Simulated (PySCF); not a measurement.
Field gradients from PBE0/pcSseg-1 densities (PySCF, non-relativistic) at GFN2-xTB geometries, isolated species, one conformer each; χzz is the principal value of largest magnitude, with Q(35Cl) = −0.0817 b, Q(17O) = −0.0256 b, Q(14N) = 0.02044 b. GFN2-xTB bond lengths can be off by several hundredths of an ångström, more for odd bonds, and the gradients follow them. With a basis this small, the couplings can be 20 % off.

Question: Rank these 35Cl sites by the size of the quadrupole coupling, smallest first.
A. The alkyl chlorine of `CC(C)CC(=O)[SiH2]CCl`
B. The silicon-bound chlorine of `[SiH3]C[C@@H]1C[Si@H](Cl)[SiH2]1`
C. The aryl chlorine of `COC(=O)c1nnsc1Cl`
D. The vinyl chlorine of `[SiH3]/C=C(/Cl)[SiH2]C[SiH3]`
E. The alkyl chlorine of `C[C@@]12CC[C@@](Cl)(CC1=O)C2`
F. The silicon-bound chlorine of `CO[C@@H](C)[Si@@H](Cl)C1CC1`

Answer: F (37.81 MHz), B (40.99 MHz), D (69.80 MHz), E (73.11 MHz), A (77.96 MHz), C (82.45 MHz).

Q: These 17O couplings (χzz in MHz, η) are listed in rising order: (-10.40, 0.33); (9.513, 0.19); (11.35, 0.49); (12.17, 0.57). Assign them to: the ketone oxygen of `C[C@@]12CC[C@@](Cl)(CC1=O)C2`; O4 (ester carbonyl oxygen) in `[CH3:1][O:2][C:3](=[O:4])[C@@:5]1([C:6]#[N:7])[O:8][C@H:9]1[F:10]`; O2 (ester single-bonded oxygen) in `[CH3:1][O:2][C:3](=[O:4])[c:5]1[n:6][n:7][s:8][c:9]1[Cl:10]`; the carbonyl oxygen of `CC(C)CC(=O)[SiH2]CCl`.

A: -10.40 MHz, η 0.33: O2 (ester single-bonded oxygen) in `[CH3:1][O:2][C:3](=[O:4])[c:5]1[n:6][n:7][s:8][c:9]1[Cl:10]`; 9.513 MHz, η 0.19: O4 (ester carbonyl oxygen) in `[CH3:1][O:2][C:3](=[O:4])[C@@:5]1([C:6]#[N:7])[O:8][C@H:9]1[F:10]`; 11.35 MHz, η 0.49: the ketone oxygen of `C[C@@]12CC[C@@](Cl)(CC1=O)C2`; 12.17 MHz, η 0.57: the carbonyl oxygen of `CC(C)CC(=O)[SiH2]CCl`.

Q: These 14N couplings (χzz in MHz, η) are listed in rising order: (-5.636, 0.15); (-4.925, 0.13); (-4.644, 0.01); (-4.326, 0.14); (-3.814, 0.06). Assign them to: the pyrrole-type nitrogen of `Cc1ccc2[nH]ccc2c1`; the imine nitrogen of `[H]/N=C/C=C1C=CC=CC=C1`; the nitrile nitrogen of `COC(=O)[C@@]1(C#N)O[C@H]1F`; N6 (pyridine-type nitrogen) in `[CH3:1][O:2][C:3](=[O:4])[c:5]1[n:6][n:7][s:8][c:9]1[Cl:10]`; the nitrile nitrogen of `C[C@@H](C#N)C[SiH2][SiH2][SiH2]F`.

A: -5.636 MHz, η 0.15: N6 (pyridine-type nitrogen) in `[CH3:1][O:2][C:3](=[O:4])[c:5]1[n:6][n:7][s:8][c:9]1[Cl:10]`; -4.925 MHz, η 0.13: the nitrile nitrogen of `COC(=O)[C@@]1(C#N)O[C@H]1F`; -4.644 MHz, η 0.01: the nitrile nitrogen of `C[C@@H](C#N)C[SiH2][SiH2][SiH2]F`; -4.326 MHz, η 0.14: the imine nitrogen of `[H]/N=C/C=C1C=CC=CC=C1`; -3.814 MHz, η 0.06: the pyrrole-type nitrogen of `Cc1ccc2[nH]ccc2c1`.

All sites together:

```tsv
nucleus	site	Vzz (au)	η	χzz (MHz)
35Cl	the alkyl chlorine of CC(C)CC(=O)[SiH2]CCl	4.061	0.02	-77.96
35Cl	the silicon-bound chlorine of [SiH3]C[C@@H]1C[Si@H](Cl)[SiH2]1	2.135	0.08	-40.99
35Cl	the vinyl chlorine of [SiH3]/C=C(/Cl)[SiH2]C[SiH3]	3.636	0.12	-69.80
35Cl	the alkyl chlorine of C[C@@]12CC[C@@](Cl)(CC1=O)C2	3.808	0.01	-73.11
35Cl	the aryl chlorine of COC(=O)c1nnsc1Cl	4.295	0.18	-82.45
35Cl	the silicon-bound chlorine of CO[C@@H](C)[Si@@H](Cl)C1CC1	1.969	0.05	-37.81
17O	the ketone oxygen of C[C@@]12CC[C@@](Cl)(CC1=O)C2	-1.887	0.49	11.35
17O	O4 (ester carbonyl oxygen) in [CH3:1][O:2][C:3](=[O:4])[C@@:5]1([C:6]#[N:7])[O:8][C@H:9]1[F:10]	-1.582	0.19	9.513
17O	O2 (ester single-bonded oxygen) in [CH3:1][O:2][C:3](=[O:4])[c:5]1[n:6][n:7][s:8][c:9]1[Cl:10]	1.729	0.33	-10.40
17O	the carbonyl oxygen of CC(C)CC(=O)[SiH2]CCl	-2.023	0.57	12.17
14N	the pyrrole-type nitrogen of Cc1ccc2[nH]ccc2c1	-0.794	0.06	-3.814
14N	the imine nitrogen of [H]/N=C/C=C1C=CC=CC=C1	-0.901	0.14	-4.326
14N	the nitrile nitrogen of COC(=O)[C@@]1(C#N)O[C@H]1F	-1.025	0.13	-4.925
14N	N6 (pyridine-type nitrogen) in [CH3:1][O:2][C:3](=[O:4])[c:5]1[n:6][n:7][s:8][c:9]1[Cl:10]	-1.173	0.15	-5.636
14N	the nitrile nitrogen of C[C@@H](C#N)C[SiH2][SiH2][SiH2]F	-0.967	0.01	-4.644
```

Time and hardware: 10 timed runs behind this (PBE0/pcSseg-1 NMR shielding; inputs of 13 to 22 atoms) took 22 s to 4.4 min of wall time each (median 52 s), on one thread of various Arm Neoverse and Intel Xeon processors (where recorded). Some hosts were shared with other jobs, which can slow a run.
